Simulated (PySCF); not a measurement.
Screening by computed properties: pick the candidate that meets the target.

Species are written as SMILES; each is one conformer at its optimised geometry, gas phase, non-relativistic unless stated; the electronic structure was computed with PySCF and density fitting.

Dipoles, sizes and rotational constants follow the conformer. The torsions of the flexible species, by atom-mapped SMILES:
- `[CH2:1]=[CH:2][O:3][C:4](=[CH2:5])[CH2:6][OH:7]`: C1–C2–O3–C4 160°, C2–O3–C4–C5 -21°, O3–C4–C6–O7 -53°, H–O7–C6–C4 51°
- `[CH3:1][O:2][C@H:3]([F:4])[CH2:5][O:6][CH:7]([F:8])[F:9]`: C1–O2–C3–F4 -67°, O2–C3–C5–O6 -163°, C3–C5–O6–C7 -83°, C5–O6–C7–F8 -74°
- `[CH3:1]/[CH:2]=[CH:3]\[C:4](=[O:5])[O:6][CH3:7]`: C2–C3–C4–O5 0°, C3–C4–O6–C7 180°
- `[CH3:1]/[CH:2]=[CH:3]\[C:4]1=[CH:5][CH2:6][CH:7]=[CH:8]1`: C2–C3–C4–C5 0°
- `[F:1][CH2:2][C+:3]1[O:4][C@@H:5]([F:6])[C@H:7]([CH2:8][F:9])[O:10]1`: F1–C2–C3–O4 -2°, C5–C7–C8–F9 -49°
- `[F:1][SiH2:2][P:3]([SiH3:4])[SiH2:5][Cl:6]`: F1–Si2–P3–Si4 74°, Si2–P3–Si5–Cl6 -54°

(1) Wanted: electronic spatial extent ⟨r²⟩ about the centre of nuclear charge between 600 bohr² and 920 bohr² (PBE0/def2-SVPD) and dipole moment below 3 D (PBE0/def2-SVPD), at GFN2-xTB geometries. Which candidate meets both?
A. `C/C=C\C1=CCC=C1`
B. `O(C)[C@H](F)COC(F)F`
C. `C/C=C\C(=O)OC`
D. `C=COC(CO)=C`
E. `CC1(F)CC1`

(2) Wanted: lowest triplet excitation (Tamm–Dancoff) above 7 eV (TDA PBE0/def2-SVPD) and HOMO energy below -8.4 eV (PBE0/def2-SVPD), at GFN2-xTB geometries. Which candidate meets both?
A. `[C+]1(CF)O[C@@H](F)[C@@H](O1)CF`
B. `CO[C@H](F)COC(F)F`
C. `C/C=C\C1=CCC=C1`
D. `F[SiH2]P([SiH3])[SiH2]Cl`
E. `CC1(F)CC1`
F. `Cc1cn(C)cn1`
G. `C=COC(=C)CO`

(3) Wanted: static isotropic polarisability below 70 au (PBE0/def2-SVPD) and smallest rotational constant above 3 GHz (GFN2-xTB), at GFN2-xTB geometries. Which candidate meets both?
A. `C=COC(=C)CO`
B. `CC1(F)CC1`
C. `CO[C@H](F)COC(F)F`
D. `C/C=C\C1=CCC=C1`

(4) Wanted: HOMO–LUMO gap above 9 eV (PBE0/def2-SVPD) and lowest singlet excitation above 6.1 eV (TDDFT PBE0/def2-SVPD), at GFN2-xTB geometries. Which candidate meets both?
A. `CO[C@H](F)COC(F)F`
B. `C/C=C\C1=CCC=C1`
C. `FC[C+]1O[C@@H](F)[C@H](CF)O1`
D. `CC1(F)CC1`
E. `O(C=C)C(=C)CO`

## Answers

(1) D. Computed values:
```
            species  electronic spatial extent ⟨r²⟩ about the centre of nuclear charge  dipole moment
          CC1(F)CC1                                                          389 bohr²         1.85 D
        C=COC(CO)=C                                                          906 bohr²         1.68 D
      C/C=C\C(=O)OC                                                          931 bohr²         1.31 D
    C/C=C\C1=CCC=C1                                                         1108 bohr²         0.66 D
O(C)[C@H](F)COC(F)F                                                         1601 bohr²         3.80 D
```

(2) B. Computed values:
```
                        species  lowest triplet excitation (Tamm–Dancoff)  HOMO energy
                C/C=C\C1=CCC=C1                                   2.60 eV     -6.02 eV
                    C=COC(=C)CO                                   4.07 eV     -6.89 eV
                    Cc1cn(C)cn1                                   4.42 eV     -6.32 eV
       F[SiH2]P([SiH3])[SiH2]Cl                                   5.00 eV     -7.52 eV
[C+]1(CF)O[C@@H](F)[C@@H](O1)CF                                   5.73 eV    -14.91 eV
                      CC1(F)CC1                                   7.36 eV     -7.92 eV
              CO[C@H](F)COC(F)F                                   8.00 eV     -8.92 eV
```

(3) B. Computed values:
```csv
species,static isotropic polarisability,smallest rotational constant
CC1(F)CC1,47.6 au,3.971 GHz
CO[C@H](F)COC(F)F,62.3 au,0.688 GHz
C=COC(=C)CO,73.0 au,1.326 GHz
C/C=C\C1=CCC=C1,94.8 au,1.075 GHz
```

(4) A. Computed values:
```
                     species  HOMO–LUMO gap  lowest singlet excitation
             C/C=C\C1=CCC=C1        5.04 eV                    4.52 eV
               O(C=C)C(=C)CO        6.69 eV                    5.93 eV
FC[C+]1O[C@@H](F)[C@H](CF)O1        7.52 eV                    6.31 eV
                   CC1(F)CC1        8.73 eV                    7.52 eV
           CO[C@H](F)COC(F)F        9.49 eV                    8.22 eV
```

Run times: 8 timed runs behind this (TDDFT PBE0/def2-SVPD; inputs of 12 to 18 atoms) took 12 s to 2 min of wall time each (median 26 s), on one thread of various AMD EPYC, Arm Neoverse and Intel Xeon processors (where recorded). Some hosts were shared with other jobs, which can slow a run.
